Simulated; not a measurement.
Values are calculated unless marked as measured or tabulated.
Q: Coherent X-ray form factor from a spherical all-electron density. Code: a radial shooting solver on a logarithmic mesh with Libxc functionals. Model: scalar-relativistic Kohn-Sham, PBE, spin-polarised, spherical densities, point nucleus.

sin(theta)/lambda (1/angstrom)  f0 (electrons)
0.05                                    84.832
0.1                                     81.712
0.15                                    77.514
0.2                                     73.062
0.25                                    68.833
0.3                                     64.976
0.4                                     58.235
0.5                                     52.396
0.6                                     47.275
0.8                                     39.039
1                                       32.841
1.25                                    26.770
1.5                                     22.062
2                                       16.288

The species is in the configuration that NIST lists as its ground one. Which atom or ion scatters so?

A: The francium ion Fr+, [Rn]. Extrapolating in s^2 from the first two rows gives f0(0) = 85.9, near the electron count 86; among species with that count, the fall with angle is slower the higher Z, and the table is that of Z = 87; from so few rows the species is fixed only to a neighbour or two.

Run time: the calculation behind this needed 0.24 s (wall time) on one thread (processor not recorded).
